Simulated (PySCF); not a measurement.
Ga(GeH3)(H)2 (GaGeH5), SMILES [GeH3][GaH2]. Heavy atoms are numbered as in [GaH2:1][GeH3:2]. Hydrogens are named by the atom that carries them.

Geometry optimised at ωB97X-D3(BJ)/def2-TZVP.

All values below come from M06-2X/def2-TZVPD (PySCF).

Mulliken values depend strongly on the basis, most of all with diffuse functions as here. ESP charges are fitted to the potential on shells at 1.4 to 2.0 van der Waals radii. Atomic charges (e), one atom of each kind:

```json
[
 {"atom": "Ga1 (GaH2)", "Mulliken": "0.69", "meta-Löwdin": "0.26", "ESP fit": "0.67", "IAO": "0.41"},
 {"atom": "Ge2 (GeH3)", "Mulliken": "-0.62", "meta-Löwdin": "0.13", "ESP fit": "-0.13", "IAO": "0.17"},
 {"atom": "H on Ge2", "Mulliken": "0.13", "meta-Löwdin": "-0.07", "ESP fit": "-0.02", "IAO": "-0.10"},
 {"atom": "H on Ga1", "Mulliken": "-0.21", "meta-Löwdin": "-0.09", "ESP fit": "-0.24", "IAO": "-0.15"}
]
```
